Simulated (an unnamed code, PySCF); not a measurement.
Gas-phase reaction in SMILES: CO[Si](N)(N)OC + 6 [H][H] (H2) → 2 C (CH4) + 2 N (NH3) + 2 O (H2O) + [SiH4] (SiH4)
Structures are relaxed separately at B3LYP-D3(BJ)/def2-TZVP in the unnamed code, one conformer each, not searched for the lowest. Frequencies are from the unnamed code or PySCF.

Quantity: energy of full hydrogenation (0 K, with B3LYP-D3(BJ) harmonic zero-point energies), in kJ/mol. Correlated levels leave the core frozen unless marked. No spin-orbit coupling. No relativistic terms. Basis-set limits of correlation are two-point, X^-3; Hartree-Fock from the larger set. The bracket is a focal-point correction in the basis named.

| level | program | energy of full hydrogenation (kJ/mol) | minus last row |
|---|---|---|---|
| B3LYP/def2-TZVPD | unnamed code | 68.7 | -31.1 |
| TPSSh/def2-TZVPD | PySCF | 107.1 | 7.3 |
| B2PLYP-D4/def2-TZVPD | unnamed code + dftd4 | 117.8 | 18.0 |
| PBE-QIDH/def2-TZVPD | unnamed code | 99.1 | -0.7 |
| MP2/aug-cc-pV(D+d)Z | unnamed code | 35.7 | -64.1 |
| CCSD/aug-cc-pV(D+d)Z | unnamed code | 2.6 | -97.2 |
| RI-MP2/CBS(cc-pV(T+d)Z,cc-pV(Q+d)Z)+[CCSD(T)-MP2]/cc-pV(D+d)Z | unnamed code | 99.8 | 0.0 |
